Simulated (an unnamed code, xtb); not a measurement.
Species: CuOH, charge 0, multiplicity 1. SMILES: [OH][Cu]

Atoms: Cu1, O2, H3. Bonds: Cu1-O2, O2-H3.

Optimised bond lengths (Å) and angles (degrees) at several levels: GFN1-xTB with xtb; GFN2-xTB with xtb; SVWN5/def2-TZVP with the unnamed code; PBE/def2-TZVP with the unnamed code; MP2/def2-TZVP with the unnamed code.

| coordinate | GFN1-xTB | GFN2-xTB | SVWN5/def2-TZVP | PBE/def2-TZVP | MP2/def2-TZVP |
|---|---|---|---|---|---|
| Cu1-O2 | 1.756 | 1.742 | 1.741 | 1.786 | 1.761 |
| O2-H3 | 0.950 | 0.955 | 0.977 | 0.976 | 0.965 |
| Cu1-O2-H3 | 180.0 | 113.4 | 106.9 | 106.1 | 110.7 |
